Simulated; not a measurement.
A nudged elastic band was laid between two geometries of CH6AlBS (10 atoms, charge 0, multiplicity 1).

Theory: UKS PBE-D4/def2-SVP.

```yaml
movable_images: 5
climbing_image: yes
spring: 5.0 eV/Å²
optimiser: quadratic models (default)
start_path: through a guess of the saddle point
force_threshold: 0.05 eV/Å
iteration_limit: 60
end_points: relaxed
```

First end point:

```xyz
10
Properties=species:S:1:pos:R:3
C -1.013 1.577 0.020
Al 0.635 0.500 -0.133
B 0.820 -1.453 0.674
S 0.504 -3.008 -0.137
H -1.443 1.756 -0.991
H -0.787 2.584 0.435
H -1.803 1.116 0.646
H 1.866 1.159 -0.942
H 1.167 -1.672 1.825
H 0.138 -2.611 -1.395
```

Last end point:

```xyz
10
Properties=species:S:1:pos:R:3
C -1.080 1.608 -0.796
Al -0.093 0.266 -0.040
B 0.787 -1.547 0.452
S 0.557 -3.124 -0.351
H -1.761 1.469 -1.655
H -1.054 2.652 -0.436
H 0.441 1.456 1.635
H 1.049 1.605 1.149
H 1.564 -1.637 1.387
H -0.326 -2.801 -1.343
```

(1) What changes between the two ends?

(2) Give the energies along the band, and the barrier.

(3) What is the geometry of the highest image?

Results:

(1) Bonds broken: C1–H7, Al2–H8. Bonds formed: H7–H8. CH6AlBS becomes CH4AlBS + H2.

(2) It converged. The highest image is number 5 of 0 to 6, 2.66 eV above the first end and 0.29 eV above the last; the last end lies 2.37 eV above the first. Neighbouring images differ by up to 2.2 eV, so the band resolves the path poorly. A vibrational analysis at the climbing image gives one clearly imaginary mode, 854i cm⁻¹: a first-order saddle point. The orbitals were unrestricted but ended closed-shell.

| image | path coordinate (Å) | energy (eV) | C1–H7 (Å) | Al2–H8 (Å) | H7–H8 (Å) |
| --- | --- | --- | --- | --- | --- |
| 0 | 0.00 | 0.00 | 1.11 | 1.61 | 4.00 |
| 1 | 1.09 | 0.00 | 1.11 | 1.61 | 3.91 |
| 2 | 2.18 | 0.00 | 1.11 | 1.61 | 3.63 |
| 3 | 3.27 | 0.02 | 1.11 | 1.61 | 3.38 |
| 4 | 4.36 | 0.48 | 1.14 | 1.61 | 2.31 |
| 5 | 5.45 | 2.66 | 1.74 | 1.81 | 0.97 |
| 6 | 6.96 | 2.37 | 2.87 | 2.12 | 0.79 |

(3) 
```xyz
10
Properties=species:S:1:pos:R:3
C -0.983 1.483 -0.511
Al 0.469 0.370 -0.113
B 0.861 -1.601 0.516
S 0.416 -3.048 -0.421
H -1.978 1.183 -0.895
H -0.835 2.577 -0.600
H -0.028 1.702 0.929
H 0.935 1.667 1.053
H 1.455 -1.895 1.537
H -0.228 -2.490 -1.493
```

The run took 3.9 min on 2 threads of Intel(R) Xeon(R) Platinum 8488C (Sapphire Rapids), on a shared host, peak memory 0.23 GiB.
